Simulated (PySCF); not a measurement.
Compound: C₆H₁₃N.
Atom-mapped SMILES: `[CH2:1]=[CH:2][CH2:3][CH2:4][NH:5][CH2:6][CH3:7]` (hydrogens: H8, H9 on C1; H10 on C2; H11, H12 on C3; H13, H14 on C4; H15 on N5; H16, H17 on C6; H18, H19, H20 on C7)

Structure optimised with GFN2-xTB, isolated species.

(1) Give the optimised bond lengths and angles.

Results:

(1) 
```csv
bond,length (bohr),order
C1=C2,2.494,double
C2–C3,2.826,single
C3–C4,2.894,single
C4–N5,2.736,single
N5–C6,2.738,single
C6–C7,2.876,single
C1–H8,2.037,single
C1–H9,2.036,single
C2–H10,2.048,single
"C3–H11, C3–H12",2.063,single
C4–H13,2.070,single
C4–H14,2.092,single
N5–H15,1.922,single
C6–H16,2.070,single
C6–H17,2.092,single
"C7–H18, C7–H19, C7–H20",2.054,single
```

Bonds in one row agree within 0.02 bohr and their mean is given. Orders are formal, as drawn. A selection of angles:
```csv
angle,degrees
C2–C1–H8,121.5
C2–C1–H9,122.2
H8–C1–H9,116.3
C1–C2–C3,124.6
C1–C2–H10,120.2
C3–C2–H10,115.2
C2–C3–C4,111.2
C2–C3–H11,109.3
C4–C3–H11,108.6
H11–C3–H12,108.9
C3–C4–N5,110.0
C3–C4–H13,109.7
N5–C4–H13,107.5
N5–C4–H14,112.5
H13–C4–H14,107.6
C4–N5–C6,113.7
C4–N5–H15,109.2
C6–N5–H15,109.7
N5–C6–C7,110.4
N5–C6–H16,107.4
N5–C6–H17,112.3
C7–C6–H16,109.7
H16–C6–H17,107.4
C6–C7–H18,110.5
H18–C7–H19,108.6
H18–C7–H20,108.5
```

Dihedral angles: C1–C2–C3–C4 116° (anticlinal); C2–C3–C4–N5 -69° (synclinal); C3–C4–N5–C6 176° (antiperiplanar); C4–N5–C6–C7 -179° (antiperiplanar). The mirror-image conformer, all signs reversed, is as good.

Of the pairs four or more bonds apart, C2···H15 is among the closest relative to their van der Waals radii: 2.60 Å, 90 % of the sum of Bondi's values. N5 (secondary amine nitrogen) is pyramidal (angles 113.7°, 109.7° and 109.2°, sum 332.6°, 0.39 Å off the plane of its three neighbours). The C–C distances run from 1.320 Å (C1=C2, drawn double) to 1.531 Å (C3–C4, drawn single), a spread of 0.211 Å.

Point group: C1 (no symmetry element, even within 0.4 Å). GFN2-xTB frequencies: not computed here. The numbers are those of one conformer.

Timing: the TDDFT PBE0/def2-SVPD run behind this (20 atoms in its input) took 81 s on one thread (processor not recorded).
